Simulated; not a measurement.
Reactions of CH₄BNSi (`B[SiH2]C#N`).

Isolated molecules relaxed with PBE0-D4/def2-TZVP; ΔE leaves out vibrations. CBS: MP2 limit from def2 TZ/QZ plus the TZ coupled-cluster correction, frozen cores. This one scheme is used for every species. Functionals use def2-TZVPP. B3LYP here is the variant with VWN-RPA as its local correlation; programs differ in this. def2 core potentials past Kr. For Br, Ge, In, Se outer-core shells are correlated without core-valence functions, which leaves a few kJ/mol of doubt a bond. Scalar relativity is left out up to krypton. One conformer a species, not always the lowest. Close contacts that the SMILES don't draw, and that count in the energies: F···B 1.84 Å in `B[SiH2][SiH2]CF`; Br···In 3.07 Å in `[CH3][InH][CH2]Br`.

```
                                                                 reaction  B3LYP-D4 (kJ/mol)  ωB97M-V (kJ/mol)  PBE0-D4 (kJ/mol)  ωB97X-V (kJ/mol)  CCSD(T)/CBS(def2) (kJ/mol)
                                 `B[SiH2]C#N` + HBr → `B[SiH2]Br` + `C#N`                -48               -51               -51               -50                         -52
                    `B[SiH2]C#N` + `NN[SiH3]` → `B[SiH2]N[SiH3]` + `N#CN`               -150              -147              -153              -145                        -146
                    `B[SiH2]C#N` + `FC[SiH3]` → `B[SiH2][SiH2]CF` + `C#N`                 23                18                 7                21                          20
    `B[SiH2]C#N` + `[CH3][InH][CH2]Br` → `B[SiH2]CBr` + `[CH3][InH][C]#N`                -20               -23               -21               -25                         -16
                `B[SiH2]C#N` + `C=N[SiH2]C` → `B[SiH2]N=C` + `C[SiH2]C#N`                  2                 3                 2                 3                           3
                              `B[SiH2]C#N` + `CBS` → `BSBC` + `N#C[SiH3]`                -90               -92               -88               -88                         -92
             `B[SiH2]C#N` + `F[SiH2][SeH]` → `B[Se][SiH2]F` + `N#C[SiH3]`               -103              -104              -101               -99                        -106
            `B[SiH2]C#N` + `[SiH3][GeH3]` → `N#C[SiH3]` + `B[SiH2][GeH3]`                 -6                -5                -6                -3                          -6
`B[SiH2]C#N` + `F[Si](F)(Cl)[GeH3]` → `B[SiH2][GeH3]` + `N#C[Si](F)(F)Cl`                  5                 5                 1                 8                           2
              `B[SiH2]C#N` + `C=NCN[SiH3]` → `N#C[SiH2]N[SiH3]` + `BCN=C`               -144              -149              -138              -140                        -146
```

Largest T1 diagnostic: 0.014, for `C#N`.

Wall times of runs on species here (2 to 13 atoms): PBE0-D4/def2-TZVPP single point (27 runs), 0.3 to 4.3 s each on 2 to 4 threads; B3LYP-D4/def2-TZVPP single point (27 runs), 0.35 to 6.5 s each on 2 to 4 threads; B97M-V/def2-TZVPP single point (22 runs), 0.85 to 16 s each on 2 to 4 threads; wB97M-V/def2-TZVPP single point (27 runs), 0.95 to 17 s each on 2 to 4 threads; CCSD(T)/def2-TZVPP single point (27 runs), 0.6 s to 4.2 min each on 2 to 4 threads, plus one NVIDIA H100 GPU for 2 of the runs; PBE0-D4/def2-TZVP vibrational analysis (22 runs), 3.5 s to 2.6 min each on 2 to 4 threads. They ran on various AMD EPYC, Arm Neoverse and Intel Xeon processors (where recorded). Some hosts and some GPUs were shared, so the times are rough. The program was a development build.
